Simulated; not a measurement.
Question: Ionisation of neutral francium, [Rn] 7s1, to [Rn] as the strength of local exchange is varied. Method: Dirac Kohn-Sham, Slater X-alpha exchange (alpha = 2/3 is LDA exchange), no correlation, spin-unpolarised, spherical densities, point nucleus; computed with a radial shooting solver on a logarithmic mesh with Libxc functionals.

| alpha | E(Fr) (hartree) | exchange (hartree) | IE (eV) | -e of the level emptied (eV) | <r> of it (bohr) |
|---|---|---|---|---|---|
| 0.667 | -24307.1850 | -411.2496 | 3.500 | 1.676 (7s1/2) | 5.695 |
| 0.778 | -24375.7208 | -481.0475 | 3.880 | 2.020 (7s1/2) | 5.416 |
| 0.785 | -24380.0493 | -485.4621 | 3.905 | 2.042 (7s1/2) | 5.400 |
| 0.861 | -24427.0949 | -533.4916 | 4.177 | 2.294 (7s1/2) | 5.230 |
| 0.911 | -24458.0955 | -565.1888 | 4.361 | 2.466 (7s1/2) | 5.126 |
| 1.034 | -24534.5242 | -643.4979 | 4.830 | 2.911 (7s1/2) | 4.891 |
| ? | -24434.5315 | -541.0918 | 4.221 | 2.335 (7s1/2) | 5.204 |

Which alpha was used in the last row?

Answer: alpha = 0.873. NIST Atomic Spectra Database: 4.073 eV (measured). The Delta-SCF value meets it near alpha = 0.83. Spin polarisation and multiplet splitting are left out, so open shells lie too high by an amount that depends on their filling.

Beside tabulated values, note that spin-unpolarised runs miss the spin-polarisation part of the exchange energy of open shells.

Time and hardware: 14 timed runs behind this took 0.24 to 0.29 s of wall time each (median 0.27 s), on one thread (processor not recorded).
